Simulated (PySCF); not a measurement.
Several orderings of computed values.

Each SMILES stands for a single optimised conformer of the isolated species, non-relativistic unless stated; the electronic structure was computed with PySCF and density fitting.

The conformers computed, where there is a choice (atom-mapped SMILES and torsion angles):
- `[OH:1][C@@H:2]([CH:3]([F:4])[F:5])[C@@H:6]([F:7])[CH2:8][F:9]`: O1–C2–C3–F4 86°, O1–C2–C6–F7 54°, C2–C6–C8–F9 -46°, H–O1–C2–C3 -171°
- `[CH2:1]=[CH:2][CH2:3][C@H:4]([F:5])[C:6](=[O:7])[Cl:8]`: C1–C2–C3–C4 -121°, C2–C3–C4–F5 -176°, C3–C4–C6–O7 -91°
- `[CH3:1][O:2][c:3]1[cH:4][p:5][c:6]([CH3:7])[o:8]1`: C1–O2–C3–C4 180°
- `[CH:1]#[C:2][P@@:3](=[O:4])([OH:5])[CH:6]1[CH2:7][CH2:8]1`: C2–P3–C6–C7 82°, H–O5–P3–C2 -113°
- `[CH3:1][CH2:2][SiH2:3][C:4]#[N:5]`: C1–C2–Si3–C4 58°
- `[CH:1]#[C:2][CH2:3][SH:4]`: H–S4–C3–C2 -56°
- `[CH2:1]=[CH:2][C@H:3]([F:4])[CH2:5][C:6](=[O:7])[Cl:8]`: C1–C2–C3–F4 6°, C2–C3–C5–C6 -73°, C3–C5–C6–O7 -5°
- `[CH2:1]=[CH:2][P@:3](=[O:4])([OH:5])[C:6]#[C:7][CH3:8]`: C1–C2–P3–O4 -8°, H–O5–P3–C2 135°

(1) Rank by static isotropic polarisability, lowest first (B3LYP/def2-SVPD at GFN2-xTB geometries).
A. `o1c(cpc1C)OC`
B. `P#CC1=CC=CC=C1`
C. `O[C@@H](C(F)F)[C@@H](F)CF`
D. `C=CC[C@H](F)C(=O)Cl`

(2) Rank by HOMO energy, highest first (B3LYP/def2-SVPD at GFN2-xTB geometries).
A. `CC[SiH2]C#N`
B. `C=CC[C@H](F)C(=O)Cl`
C. `COc1cpc(C)o1`
D. `C#C[P@@](=O)(O)C1CC1`
E. `O[C@@H](C(F)F)[C@@H](F)CF`

(3) Give the two extremes of that set in hartree.

(4) Rank by HOMO–LUMO gap, lowest first (B3LYP/def2-SVPD at GFN2-xTB geometries).
A. `C=CC[C@H](F)C(=O)Cl`
B. `FC[C@H](F)[C@@H](O)C(F)F`
C. `C#C[P@@](=O)(O)C1CC1`
D. `CC[SiH2]C#N`
E. `C#CCS`

(5) Rank by smallest rotational constant, highest first (GFN2-xTB).
A. `CC[SiH2]C#N`
B. `c1ccccc1C#P`
C. `ClC(C[C@H](C=C)F)=O`
D. `C=C[P@](=O)(O)C#CC`

(6) Give the two extremes of that set in cm⁻¹.

(7) Rank by electronic spatial extent ⟨r²⟩ about the centre of nuclear charge, lowest first (B3LYP/def2-SVPD at GFN2-xTB geometries).
A. `O[C@@H](C(F)F)[C@@H](F)CF`
B. `C#C[P@@](=O)(O)C1CC1`
C. `CC[SiH2]C#N`
D. `COc1cpc(C)o1`
E. `C#Cc1cccpc1`
F. `C#CCS`

(8) Rank by lowest singlet excitation, lowest first (TDDFT B3LYP/def2-SVPD at GFN2-xTB geometries).
A. `C#C[P@@](=O)(O)C1CC1`
B. `CC[SiH2]C#N`
C. `C=CC[C@H](F)C(=O)Cl`
D. `COC1=CP=C(C)O1`
E. `C#CCS`
F. `c1(ccccc1)C#P`
G. `O[C@@H](C(F)F)[C@@H](F)CF`

Answers

(1) C (57.4 au), D (77.6 au), A (91.6 au), B (113.8 au).

(2) C (-5.77 eV), B (-7.79 eV), D (-8.12 eV), E (-8.48 eV), A (-8.84 eV).

(3) `CC[SiH2]C#N`: -0.325 Eh; `COc1cpc(C)o1`: -0.212 Eh.

(4) A (5.97 eV), E (6.41 eV), C (7.51 eV), D (8.15 eV), B (8.58 eV).

(5) A (1.941 GHz), D (0.898 GHz), B (0.813 GHz), C (0.761 GHz).

(6) `C=C[C@H](F)CC(=O)Cl`: 0.0254 cm⁻¹; `CC[SiH2]C#N`: 0.0647 cm⁻¹.

(7) F (429 bohr²), C (652 bohr²), B (1087 bohr²), E (1126 bohr²), A (1144 bohr²), D (1183 bohr²).

(8) F (3.92 eV), D (4.65 eV), C (4.80 eV), E (5.17 eV), A (6.10 eV), B (7.09 eV), G (7.39 eV).

Timing: 10 timed runs behind this (inputs of 8 to 15 atoms) took 6 s to 2.1 min of wall time each (median 54 s), on one thread of various Arm Neoverse and Intel Xeon processors (where recorded). Some hosts were shared, so the times are rough.
